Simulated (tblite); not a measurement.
C₂HF₃NO (doublet state).
Atom-mapped SMILES: `[N:1]=[CH:2][O:3][C:4]([F:5])([F:6])[F:7]` (hydrogens: H8 on C2)

Geometry (GFN2-xTB, Å), atoms numbered from 1 in this order:
```
atom  x, y, z in Å
N1     1.2725   -0.5023    1.3779
C2     1.3036   -0.2298    0.1931
O3     0.3198    0.1184   -0.7044
C4    -0.9397    0.1902   -0.2411
F5    -1.7274    0.5360   -1.2490
F6    -1.3861   -0.9677    0.2418
F7    -1.0917    1.0985    0.7207
H8     2.2581   -0.2339   -0.3635
```

Structure optimised with GFN2-xTB, isolated species. This method treats the open shell by occupation alone, without spin polarisation.

Masses are those of the commonest isotopes; rigid-rotor values at the optimised geometry. The values belong to one conformer with, in the numbering `[N:1]=[CH:2][O:3][C:4]([F:5])([F:6])[F:7]`, N1–C2–O3–C4 0°.

What are A, B and C (MHz)?

Ia = 98.54, Ib = 225.71, Ic = 237.14 u·Å²; 505379 MHz·u·Å²/I gives A = 5128, B = 2239, C = 2131 MHz.

Classify the top.

A near-prolate asymmetric top; Ray's κ = -0.928.

What does the inertial defect say?

Not planar: Δ = Ic − Ia − Ib = -87.11 u·Å². For a rigid frame Δ = −2 Σ m c², so Σ m c² = 43.55 u·Å² lies off the ab plane: 0.00 from hydrogen and 43.55 from heavier atoms. The atom farthest from that plane is 1.07 Å away.

List the rotational levels J(Ka,Kc) to J = 4 (K).

Above 0(0,0), as E/k:
J = 1: 1(0,1) 0.210, 1(1,1) 0.348, 1(1,0) 0.354
J = 2: 2(0,2) 0.629, 2(1,2) 0.763, 2(1,1) 0.778, 2(2,1) 1.194, 2(2,0) 1.194
J = 3: 3(0,3) 1.258, 3(1,3) 1.384, 3(1,2) 1.415, 3(2,2) 1.823, 3(2,1) 1.824, 3(3,1) 2.530, 3(3,0) 2.530
J = 4: 4(0,4) 2.095, 4(1,4) 2.212, 4(1,3) 2.264, 4(2,3) 2.662, 4(2,2) 2.664, 4(3,2) 3.369, 4(3,1) 3.369, 4(4,1) 4.358, 4(4,0) 4.358

For this open shell read J as N, the rotation without spin; fine and hyperfine splittings come on top. Its GFN2-xTB frequencies are all real (lowest 60 cm⁻¹). No vibrational averaging or centrifugal distortion is included, and the geometry carries the error of its method.

On Arm Neoverse V1, one thread (shared host), this took under 0.1 s of wall time. This is the geometry optimisation.

These are computed values.
